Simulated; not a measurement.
Correlation energies from several functionals, in hartree. Species: Fr83+ [He] 2s2; Rn3+ [Hg] 6p3; Xe [Xe]; Fe3+ [Ar] 3d5. Calculated with a radial shooting solver on a logarithmic mesh with Libxc functionals: non-relativistic Kohn-Sham, exchange-only PBE, spin-polarised, spherical densities, point nucleus. Every spin shell is full or empty, so the densities are truly spherical. Functionals are evaluated on that one density, not self-consistently.

functional      Fr83+     Rn3+       Xe      Fe3+
PW92         -0.58892  -8.8234  -5.1759   -2.0219
PZ           -0.59184  -8.8302  -5.1765   -2.0099
Wigner       -0.22394  -4.4457  -2.8805   -1.1356
PBEsol       -0.14424  -5.8106  -3.2926   -1.1797
P86          -0.47737  -5.8369  -3.3055   -1.1605
PW91         -0.16821  -5.5758  -3.1443   -1.1214
AM05         -0.51682  -8.3286  -4.8262   -1.8570
SCAN         -0.12425  -5.2214  -2.9046   -1.0181
r2SCAN       -0.12475  -5.2403  -2.9232   -1.0255
Tao-Mo      -0.091989  -5.0810  -2.8153  -0.96779

Run times: 4 timed runs behind this took 0.1 to 0.43 s of wall time each, on one thread (processor not recorded).
